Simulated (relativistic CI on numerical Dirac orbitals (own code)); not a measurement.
**One change at a time: Th III**

Base calculation: Dirac-Coulomb-Breit CI, orbitals from a KLI potential per configuration, model QED (radiative potential, 1s self-energy scaled to tabulated hydrogen-like ionisation energies), valence Slater integrals scaled by 0.85, P86 correlation energy added to each configuration.

CI space (outside the closed core [Rn]): 5f 6d, 6d2, 7s2, 5f2, 5f 7p, 6d 7p, 7s 7p, 5f 6f, 6d 7d, 6d 5g, 5f 7d, 5f 6g, 5f 8s, 6d 8p, 6d 8s, 5f 8p, 7s 8s, 7p2, 6d 6f, 6d 9s, 6d 8d, 5f 9s, 6d 7f, 5f 8d, 6f 7s, 5f 7f, 5f 5g, 5g 7s, 6d 6g, 7p 8s, 6g 7s, 6f 7p, 5g2, 6f2, 5g 6g, 6g2. Levels of other configurations are missing.

Variants: (1) Slater integrals left unscaled; (2) self-excluded LDA correlation estimate; (3) QED terms removed. Shifts of the energy above 6d2 3F_2, in cm⁻¹, for the lowest level and the first level of each name with at least 55 % of one term (blank where a level changes its place among those of its configuration and J or its character, or is not in the variant):

| Level | Base | Δ(1) | Δ(2) | Δ(3) |
| --- | --- | --- | --- | --- |
| 6d2 3F_2 | 0.0 | 0.0 | 0.0 | 0.0 |
| 5f 6d 3H°_4 | 2712.7 | +183.3 | -299.1 | +115.4 |
| 6d2 3F_3 | 2759.6 | -1.0 | +1.5 | -11.8 |
| 5f 6d 3F°_2 | 4321.5 | +378.6 | -289.4 | +113.0 |
| 6d2 3P_0 | 4805.4 | +532.6 | -18.6 | +1.9 |
| 6d2 3F_4 | 5063.0 | +49.3 | +0.6 | -16.3 |
| 5f 6d 3H°_5 | 6358.4 | +325.4 | -299.1 | +103.2 |
| 5f 6d 3F°_3 | 6686.3 | +375.8 | -293.0 | +103.0 |
| 6d2 3P_1 | 6739.6 | +478.5 | -25.5 | -0.8 |
| 5f 6d 3F°_4 | 9513.4 | +350.6 | -293.9 | +89.9 |
| 5f 6d 3H°_6 | 9648.8 | +344.4 | -298.5 | +89.5 |
| 5f 6d 3G°_3 | 10152.5 | +1523.6 | -289.0 | +114.5 |
| 5f 6d 1D°_2 | 10168.8 | +874.6 | -288.2 | +100.4 |
| 6d2 1G_4 | 10479.0 | +731.4 | -12.7 | -4.1 |

Correlation outside the listed configurations is missing or only estimated: errors of thousands of cm⁻¹ between configurations and terms are usual at this charge. Rates and lifetimes follow the computed energies and can be off by large factors. The fine structure of a lone outer electron comes out too small, for d and f at times inverted, and misplaced configurations move strength between like terms. 47 of the 69 excited levels that our extract of the measured tables holds in this range could be paired (the sources list more); they are missed by 2787 cm⁻¹ on average and 9152 at most, and levels without a partner can miss by more. Some levels of the ground configuration have no partner and can miss by 10 % or more. The computed lowest level isn't the tabulated ground level, which NIST ASD gives as 5f 6d 3H°4.

Ionisation energy from the two ground configurations alone: base 18.41 eV; Slater integrals left unscaled 18.54 eV; self-excluded LDA correlation estimate 18.6 eV; QED terms removed 18.4 eV. The NIST ASD value (semi-empirical) is 18.32 eV.

LS names give the leading component of a level, which can be under half, so a name can repeat, a term be missing and a line seem to break the LS rules.

Run times: 4 timed runs behind this needed 6.2 to 7.3 s of wall time each, on one thread (processor not recorded).
